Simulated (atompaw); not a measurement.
## U (Z = 92): one change to a PAW (atompaw) potential, before and after

```json
{"Element": "U (Z = 92)", "Generator": "atompaw 4.2.0.5", "Type": "PAW", "Functional": "PBE", "Relativity": "scalar-relativistic", "Frozen core": "[Xe] 4f14 5d10", "Valence charge": "14", "Reference configuration": "5f3 6s2 6p6 6d1 7s1 7p1", "Partial waves": "6s (bound): rc 1.70 bohr; 7s (bound): rc 3.00 bohr; 6p (bound): rc 2.80 bohr; 7p (bound): rc 3.00 bohr; 6d (bound): rc 3.00 bohr; 6d channel at 1.5 Ry: rc 3.00 bohr; 5f (bound): rc 3.00 bohr; 5f channel at 1.05 Ry: rc 3.00 bohr", "Local potential": "vpsmatchnc scheme with l = 4 at 1 Ry, radius 2.60 bohr", "Core correction": "smooth core density matched at 2.15 bohr", "Augmentation charge": "besselshape compensation charge, radius 2.55 bohr; PAW radius 3.00 bohr; waves and projectors: custom polynom vanderbiltortho"}
```

All-electron outer shells of the reference configuration (PBE, scalar-relativistic, ld1.x):

```json
{"shell": "5p", "level (eV)": "-208.60", "outermost node (bohr)": "0.41", "outermost maximum (bohr)": "0.71"}
{"shell": "5d", "level (eV)": "-100.36", "outermost node (bohr)": "0.43", "outermost maximum (bohr)": "0.80"}
{"shell": "6s", "level (eV)": "-49.27", "outermost node (bohr)": "0.78", "outermost maximum (bohr)": "1.35"}
{"shell": "6p", "level (eV)": "-24.63", "outermost node (bohr)": "0.89", "outermost maximum (bohr)": "1.61"}
{"shell": "7s", "level (eV)": "-5.08", "outermost node (bohr)": "1.75", "outermost maximum (bohr)": "3.42"}
{"shell": "5f", "level (eV)": "-4.71", "outermost node (bohr)": "0.44", "outermost maximum (bohr)": "1.05"}
{"shell": "6d", "level (eV)": "-3.39", "outermost node (bohr)": "1.07", "outermost maximum (bohr)": "2.38"}
{"shell": "7p", "level (eV)": "-1.79", "outermost node (bohr)": "2.20", "outermost maximum (bohr)": "4.85"}
```

Change: wave 6p (bound): rc 2.80 bohr becomes 6p (bound): rc 1.56 bohr.

Cutoffs: the cutoffs (Ry, on a coarse ladder) from which the occupation-weighted sum of valence levels, in a spherical-Bessel basis at the reference potential, stays within 10 and 1 mRy of its value at 400 Ry; they do not see the model core or the augmentation charge, which bear on the density cutoff.

What does the change do?

The potential gets harder (21 Ry and 40 Ry → 35 Ry and 70 Ry); both files keep a bound ghost (s).

| quantity | base | changed |
| --- | --- | --- |
| cutoff, loose | 21 Ry | 35 Ry |
| cutoff, tight | 40 Ry | 70 Ry |
| loose cutoff by channel (10 mRy a level) | s 18 Ry, p 8 Ry, d 8 Ry, f 12 Ry | s 18 Ry, p 30 Ry, d 8 Ry, f 12 Ry |
| bound ghosts | s | s |
| s: phases at 3.01 bohr within 0.05 rad from the reference energy up to (Ry; the scan ends near 5) | 3.7 | 3.7 |
| p: phases at 3.01 bohr within 0.05 rad from the reference energy up to (Ry; the scan ends near 5) | 0.8 | 0.4 |
| d: phases at 3.01 bohr within 0.05 rad from the reference energy up to (Ry; the scan ends near 5) | 3.2 | 3.2 |
| f: phases at 3.01 bohr within 0.05 rad from the reference energy up to (Ry; the scan ends near 5) | 4.8 | 4.8 |
| lowest overlap eigenvalue by channel | s 0.58, p 0.80, d 0.92, f 0.96 | s 0.58, p 0.09, d 0.92, f 0.96 |

 A true bound ghost makes a file unfit for plane-wave use even where its test errors are small: the radial tests pick states by their node count and pass the ghost by. The cutoffs see the waves, projectors and local potential, not the compensation charge or the core.

The phases are scanned on a grid, which can step over a narrow ghost, so a range of agreement may be shorter than given.

Of two timed runs behind this, the shorter took 18 s of wall time and the longer 19 s, on one thread (processor not recorded).
